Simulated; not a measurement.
Reaction (ligand exchange at the Si–C bond): `BOC[SiH2]Br` + `[OH][AlH2]` → `[AlH2][O][SiH2]Br` + `BOC`

Gas-phase electronic energies from the program, PBE0-D4/def2-TZVP geometries. CCSD(T)/CBS is the MP2 limit (def2-TZVPP, def2-QZVPP) plus CCSD(T) − MP2 in def2-TZVPP, frozen cores. This one scheme is used for every species. Functionals use def2-TZVPP. B3LYP here is the variant with VWN-RPA as its local correlation; programs differ in this. For Br outer-core shells are correlated without core-valence functions, which leaves a few kJ/mol of doubt a bond. Scalar relativity is left out up to krypton. Each species was taken in one conformer, which may not be the lowest.

`BOC[SiH2]Br`:

Z-matrix (Å, degrees):
```
C
O 1 1.417
Si 1 1.886 2 110.5
H 1 1.096 2 108.3 3 -119.4
H 1 1.096 2 111.1 3 122.3
B 2 1.344 1 121.9 3 -107.2
Br 3 2.219 1 108.2 2 61.7
H 3 1.480 1 111.3 2 -56.9
H 3 1.483 1 109.5 2 180.0
H 6 1.202 2 120.1 1 -3.8
H 6 1.195 2 116.5 1 177.2
```

`[OH][AlH2]`:

```xyz
5

O    -0.864   -0.010    0.856
Al    0.200    0.104   -0.459
H    -0.632   -0.421    1.687
H     1.664   -0.491   -0.338
H    -0.367    0.818   -1.746
```

`[AlH2][O][SiH2]Br`:

Z-matrix (Å, degrees):
```
Si
O 1 1.608
Br 1 2.227 2 109.7
H 1 1.480 2 111.0 3 -117.7
H 1 1.480 2 111.0 3 117.7
Al 2 1.692 1 167.4 3 -0.3
H 6 1.577 2 117.5 1 90.5
H 6 1.577 2 117.5 1 -91.1
```

`BOC`:

```xyz
8

B    -1.276   -0.058   -0.435
O    -0.104    0.588   -0.425
C     1.014    0.115    0.300
H    -1.409   -1.080    0.188
H    -2.158    0.429   -1.080
H     0.781   -0.817    0.823
H     1.839   -0.052   -0.394
H     1.313    0.875    1.024
```

```csv
level,ΔE (kJ/mol),difference from CCSD(T)/CBS
B3LYP-D4,-137.4,-1.2
ωB97X-V,-134.9,1.3
PBE0,-131.2,5.0
HF/def2-TZVPP,-165.9,-29.7
MP2/def2-TZVPP,-138.2,-2.0
SCS-MP2/def2-TZVPP,-143.2,-7.0
CCSD/def2-TZVPP,-140.9,-4.7
MP2/def2-QZVPP,-138.7,-2.5
HF/CBS(def2),-168.4,-32.2
MP2/CBS(def2),-137.7,-1.5
CCSD(T)/CBS,-136.2,0
```

Largest T1 diagnostic among the species: 0.014.

The D4 term adds +4.9 kJ/mol with B3LYP and +2.8 kJ/mol with PBE0; it sums over pairs of atoms, weighted by their polarisabilities, and B3LYP, whose exchange is more repulsive, gets the larger term. From PBE to PBE0 (25 % exact exchange), in def2-TZVPP and without D4, ΔE moves by −8.2 kJ/mol. In def2-TZVPP, CCSD(T) changes the Hartree–Fock value by +29.1 kJ/mol (the triples alone add +4.1 kJ/mol) and MP2 changes it by +27.6 kJ/mol.

CCSD(T)/CBS has its own doubt, a few kJ/mol and more with outer-core shells, so smaller differences from it don't rank the levels.

Wall-clock times of runs on species here (5 to 11 atoms): PBE0-D4/def2-TZVPP single point (4 runs), 0.7 to 2.5 s each on 2 to 4 threads; B3LYP-D4/def2-TZVPP single point (4 runs), 0.85 to 4 s each on 2 to 4 threads; MP2/def2-QZVPP single point (3 runs), 5 to 14 s each on 4 threads; PBE0-D4/def2-TZVP relaxation (4 runs), 2.9 to 20 s each on 2 to 4 threads; PBE0-D4/def2-TZVP vibrational analysis (2 runs), 22 to 28 s each on 2 to 4 threads; CCSD(T)/def2-QZVPP single point, 30 s on 2 threads. They ran on various AMD EPYC, Arm Neoverse and Intel Xeon processors (where recorded). Some hosts were shared, and the program was a development build.
